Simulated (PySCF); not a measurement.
Species: C₃H₈F₂Si₂ (charge -1 and doublet state).
Atom-mapped SMILES: `[CH2-:1][C:2]([SiH2:3][SiH3:4])[CH:5]([F:6])[F:7]` (hydrogens: H8, H9 on C1; H10, H11 on Si3; H12, H13, H14 on Si4; H15 on C5)

Structure used (GFN2-xTB), in Å, numbered top down from 1:
```
atom  x, y, z in Å
C1    -0.8787    1.3628   -0.7583
C2    -0.8746    0.1551   -0.0453
Si3    0.5937   -0.6254    0.7236
Si4    2.4834   -0.0314   -0.4106
C5    -2.1905   -0.3757    0.3039
F6    -2.5730   -0.1932    1.6488
F7    -2.3232   -1.7454    0.1658
H8     0.0481    1.8307   -1.0419
H9    -1.7840    1.7477   -1.2048
H10    0.9392   -0.3635    2.1852
H11    0.3883   -2.1002    0.8232
H12    3.5751   -1.0102   -0.2022
H13    2.4245    0.0613   -1.8776
H14    3.1829    1.2251   -0.0531
H15   -3.0158    0.0703   -0.2787
```

The hyperfine couplings belong to this conformer and change with its torsions.

Method: PySCF, UKS B3LYP, pcH-1 on C F H Si, non-relativistic, mean-field spin-orbit, GIAO. Whether the extra electron is bound in the gas phase wasn't checked; a finite basis holds it in any case. The geometry wasn't refined by DFT: couplings that depend on bond lengths, twists or pyramidal angles can differ widely from those at the functional's own minimum, by a factor of two or more for some ions and for spin on atoms past the first row. No stability test was run, so a lower SCF solution isn't excluded.

**Question.** Give the principal g shifts and their parts.

**Answer.** 
```json
{"Δg (ppm)": "relativistic mass correction", "1": "-143", "2": "-143", "3": "-143"}
{"Δg (ppm)": "gauge correction", "1": "9", "2": "22", "3": "41"}
{"Δg (ppm)": "orbital Zeeman/spin–orbit", "1": "141", "2": "935", "3": "1342"}
{"Δg (ppm)": "total", "1": "8", "2": "814", "3": "1239"}
```

So g = 2.00233, 2.00313, 2.00356 and g_iso = 2.00301; the tensor is rhombic: the two nearest values differ by 34 % of g3 − g1. Axes: g3 points within 6° of the C2–Si3 bond.

**Question.** How much does each term add to the isotropic shift?

**Answer.** The orbital-Zeeman/spin–orbit term 806, the mass correction -143 and the gauge correction 24 ppm, for a total of 687 ppm. The orbital-Zeeman/spin–orbit term is the largest in size. The mass correction is the same along every axis, so the anisotropy comes from the other two: their spans along these axes are 31 (gauge) and 1201 ppm (orbital Zeeman/spin–orbit).

**Question.** At 93.993 GHz, how far is the centre of the isotropic spectrum from where a free electron (g = 2.002319) resonates?

**Answer.** B = hν/(g μB) with μB/h = 13.99624 MHz/mT gives 3353.90 mT for the free electron and 3352.75 mT at g_iso, 1.15 mT lower.

**Question.** What are the electron Larmor frequencies g μB B/h along the three axes at 340 mT?

**Answer.** 9.5285, 9.5324, 9.5344 GHz for g1, g2 and g3, a range of 5.9 MHz.

**Question.** In a frozen sample, at which fields do the three g values resonate at 9.5, 34, 94 and 263 GHz (hyperfine left aside), and which band first spreads them over more than twice a line width of 0.3 mT?

**Answer.** 
```csv
band,GHz,B(g3) mT,B(g2) mT,B(g1) mT,spread mT
X,9.5,338.77,338.85,338.98,0.21
Q,34.0,1212.45,1212.71,1213.20,0.75
W,94.0,3352.08,3352.79,3354.14,2.06
J,263.0,9378.69,9380.68,9384.46,5.77
```

The spread grows in proportion to the frequency. Q band is the first where it exceeds 0.6 mT.

Largest spin populations (Mulliken): C1 (+0.67), C2 (+0.18) and Si3 (+0.09). The angles at C1 add up to 358.9°, so it is planar; its axial dipolar tensor and the negative couplings of its protons fit spin in a p orbital normal to that plane.

The HOMO–LUMO gaps are 2.13 eV among the α and 5.65 eV among the β orbitals.

The SMILES draws the unpaired electron on C2; the largest computed Mulliken spin population is on C1 (0.67 against 0.18).

The PySCF run behind this (15 atoms in its input) took 80 s on one thread of Arm Neoverse V2, with a peak memory of 1 GiB. The host was shared, so the time is rough.
